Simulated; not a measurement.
Results of a calculation; reference values are marked as such.
Kinetic energies: the exact non-interacting value of the Kohn-Sham orbitals and orbital-free approximations, in hartree. Species: Cu [Ar] 3d10 4s1; Cm+ [Rn] 5f7 7s2; Hs2+ [Rn] 5f14 6d5 7s1; Sr [Kr] 5s2; Se+ [Ar] 3d10 4s2 4p3. Code: a radial shooting solver on a logarithmic mesh with Libxc functionals. Model: non-relativistic Kohn-Sham, exchange-only B88, spin-polarised, spherical densities, point nucleus. Every spin shell is full or empty, so the densities are truly spherical. Functionals are evaluated on that one density, not self-consistently.

| functional | Cu | Cm+ | Hs2+ | Sr | Se+ |
|---|---|---|---|---|---|
| exact | 1639.28 | 28392.7 | 37553.5 | 3131.58 | 2399.66 |
| Thomas-Fermi | 1533.4 | 27161 | 35985 | 2951.1 | 2255.3 |
| TF + vW | 2351.8 | 36613 | 47997 | 4376.5 | 3389.9 |
| TF + vW/9 | 1624.3 | 28211 | 37320 | 3109.5 | 2381.3 |
| TF + vW/5 | 1697.1 | 29052 | 38387 | 3236.2 | 2482.2 |
| LC94 | 1636.8 | 28405 | 37570 | 3133.3 | 2399.6 |
| APBEK | 1638.3 | 28410 | 37575 | 3135.6 | 2401.5 |
| revAPBEK | 1642.4 | 28445 | 37619 | 3142.1 | 2406.9 |
| Perdew 92 | 1624.5 | 28213 | 37322 | 3109.8 | 2381.6 |
| Pearson | 1617.1 | 28173 | 37274 | 3099.5 | 2372.5 |
| LKT | 2026.6 | 32615 | 42896 | 3799.5 | 2934.1 |
| Ernzerhof | 1630.8 | 28265 | 37387 | 3119.8 | 2389.9 |

Run times: 5 timed runs behind this took 0.13 to 0.24 s of wall time each (median 0.14 s), on one thread (processor not recorded).
